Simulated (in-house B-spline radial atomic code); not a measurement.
Radial electron density of At3+, [Xe] 4f14 5d10 6s2 (6p1/2)2. Level of theory: Dirac-Hartree-Fock, average of the jj configuration, Fermi nucleus of rms radius 5.53912 fm; calculated with a radial B-spline atomic code at the basis-set limit.

Columns: r (bohr), 4πr²n(r) (electrons per bohr), bar.

```
0.000366    3.413 #
0.000456    4.785 #
0.000569    6.682 ##
0.000709    9.254 ###
0.000884    12.74 ###
  0.0011    17.34 #####
 0.00137     23.4 ######
 0.00171    31.31 #########
 0.00214     41.4 ###########
 0.00266    53.33 ###############
 0.00332    67.51 ##################
 0.00414    83.07 #######################
 0.00516    98.81 ###########################
 0.00644    112.9 ###############################
 0.00803    122.9 ##################################
    0.01    126.8 ###################################
  0.0125      124 ##################################
  0.0156      117 ################################
  0.0194    111.8 ###############################
  0.0242    115.5 ################################
  0.0302    130.9 ####################################
  0.0376    151.1 #########################################
  0.0469    161.3 ############################################
  0.0585    151.5 #########################################
  0.0729    132.9 ####################################
  0.0909    130.1 ###################################
   0.113    146.7 ########################################
   0.141    151.2 #########################################
   0.176    121.4 #################################
    0.22    91.03 #########################
   0.274    95.68 ##########################
   0.342    105.5 #############################
   0.426    83.53 #######################
   0.531    49.37 #############
   0.662    32.77 #########
   0.826    28.02 ########
    1.03    21.05 ######
    1.28     12.7 ###
     1.6    6.911 ##
       2    3.717 #
    2.49    1.739 
     3.1   0.5784 
    3.87   0.1152 
    4.82  0.01245 
    6.01 0.0006074 
     7.5 1.096e-05
```

On this grid the curve has 4 maxima, near 0.01, 0.0469, 0.141, 0.342 bohr.

The 6p1/2 radial function P(r) = rR(r), positive near the nucleus, with its small component Q(r) (sign convention: Q ≈ (P' + κP/r)/2c):

```tsv
r (bohr)	P	Q
0.000235	0.001352	0.004035
0.000366	0.002096	0.005707
0.000569	0.003182	0.007993
0.000884	0.004841	0.01109
0.00137	0.007461	0.01517
0.00214	0.01186	0.0205
0.00332	0.01917	0.0268
0.00516	0.03156	0.03352
0.00803	0.05181	0.03893
0.0125	0.08169	0.0397
0.0194	0.1156	0.03145
0.0302	0.1294	0.01168
0.0469	0.07351	-0.01268
0.0729	-0.07587	-0.02263
0.113	-0.1826	-0.005236
0.22	0.1671	0.01385
0.342	0.1954	-0.005401
0.531	-0.2858	-0.008817
0.826	-0.2867	0.003718
1.28	0.4421	0.005996
2	0.7996	0.00109
3.1	0.43	-0.000813
4.82	0.07217	-0.0002551
7.5	0.002288	-1.032e-05
```

The calculation behind this took 1.2 s of wall time on one thread (processor not recorded).
